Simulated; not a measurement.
Values are calculated unless marked as measured or tabulated.
Kinetic energies: the exact non-interacting value of the Kohn-Sham orbitals and orbital-free approximations, as 100 (|E| - |E exact|)/|E exact|, negative where the magnitude is too small. Species: Mc [Rn] 5f14 6d10 7s2 7p3; Ge4+ [Ar] 3d10; Ru3+ [Kr] 4d5. Code: a radial shooting solver on a logarithmic mesh with Libxc functionals. Model: non-relativistic Kohn-Sham, PBE, spin-polarised, spherical densities, point nucleus. Every spin shell is full or empty, so the densities are truly spherical. Functionals are evaluated on that one density, not self-consistently.

functional            Mc     Ge4+     Ru3+
exact (hartree)  43582.6  2071.59  4439.37
Thomas-Fermi       -4.10    -6.18    -5.49
von Weizsacker    -68.68   -51.61   -56.60
TF + vW/5          +2.16    +3.50    +3.19
LC94               +0.04    -0.05    +0.08
APBEK              +0.05    +0.03    +0.15
Thakkar            -0.87    -0.52    -0.51
Pearson            -0.74    -1.22    -0.95
PG1               +10.79   +18.14   +15.92
DePristo-Kress     -0.21    -0.15    -0.06
Ernzerhof          -0.45    -0.42    -0.36

Run times: 3 timed runs behind this needed 0.14 to 0.35 s of wall time each, on one thread (processor not recorded).
